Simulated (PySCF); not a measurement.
**How the method changes the constants of PaH**

State: triplet, about 2.0 electrons in the 5f shell (Mulliken), real f orbitals that mix terms. Set-up: Pa ANO-RCC-VDZP, H ANO-RCC-VDZP; spin-free X2C with a Gaussian nucleus (PySCF 2.14). De refers to Pa (5f2 6d1 7s2) + H in their high-spin ground configurations, without counterpoise correction. The functionals are run spin-unrestricted. A positive dipole means Pa(−)H(+).

```csv
Level,Re (Å),ωe (cm⁻¹),De (eV),μ (D),"CPU s a point (SCF and correlation, without the integrals)"
UHF,2.083,1435,n/a,-2.14,1.1
UHF-MP2,2.015,1579,n/a,n/a,1.5
UHF-SCS-MP2,2.026,1565,n/a,n/a,n/a
UHF-CCSD,2.040,1508,3.01,n/a,n/a
UHF-CCSD(T),2.038,1509,3.06,n/a,22
PBE,2.036,1462,2.93,-1.84,2
r²SCAN,2.034,1491,2.78,-1.87,6.6
M06-L,2.051,1444,2.91,-1.82,2.1
PBE0,2.033,1489,2.86,-1.94,5.3
r²SCAN0,2.034,1502,2.75,-1.97,3.9
CAM-B3LYP,2.046,1473,3.03,-2.10,52
```

The bond length runs from 2.015 Å (UHF-MP2) to 2.083 Å (UHF). De spans 2.75 eV (r²SCAN0, hybrid meta-GGA) to 3.06 eV (UHF-CCSD(T), coupled cluster).

Correlated steps freeze 34 core orbitals. Correlated levels converge slowly with the basis: in double zeta they bind strong bonds too weakly, by up to about 1 eV, and carry superposition errors of some tenths. These are scalar-relativistic numbers at best; spin–orbit coupling would shift them, the dissociation energy most. With d or f electrons several states lie close, and the lowest PBE0 determinant need not be the measured ground state.

The whole job (state search and all levels along the bond) took about 22 min on 2 threads of Intel Xeon 6975P-C (shared host), peak memory 1.8 GiB.
